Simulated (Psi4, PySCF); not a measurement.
Here is a job for Psi4.
```
memory 2 GB

molecule mol {
-1 1
  C    -0.160795   -0.431240    0.824969
  N    -0.046902    0.846065    0.038230
  C    -0.061193   -0.431578   -0.659590
  H     0.898577    1.261865    0.003894
  H    -0.963438   -0.593265   -1.266615
  H     0.877753   -0.710369    1.244313
  H     0.847354   -0.703781   -1.241476
}

set basis 6-31g*
set reference rks
set scf_type pk
set puream true
set d_convergence 1e-8
set dft_radial_points 99
set dft_spherical_points 590

energy('wb97m-v')
print_variables()
```

### Question
Give the equivalent PySCF input.

### Answer
This is not unique; one that fits is 
```python
from pyscf import gto, scf, dft

mol = gto.Mole()
mol.atom = '''
    C    -0.16079522   -0.43123962    0.82496890
    N    -0.04690199    0.84606507    0.03823031
    C    -0.06119334   -0.43157791   -0.65959021
    H     0.89857707    1.26186457    0.00389369
    H    -0.96343833   -0.59326471   -1.26661453
    H     0.87775281   -0.71036885    1.24431280
    H     0.84735364   -0.70378134   -1.24147629
'''
mol.basis = '6-31g*'
mol.charge = -1
mol.verbose = 4
mol.build()

mf = dft.RKS(mol)
mf.xc = 'wb97m_v'
mf.grids.atom_grid = (99, 590)
mf.grids.prune = None
mf.kernel()
```

Both were run: Psi4 gave -133.149838 Eh and PySCF -133.149839 Eh, 0.000 mEh apart.
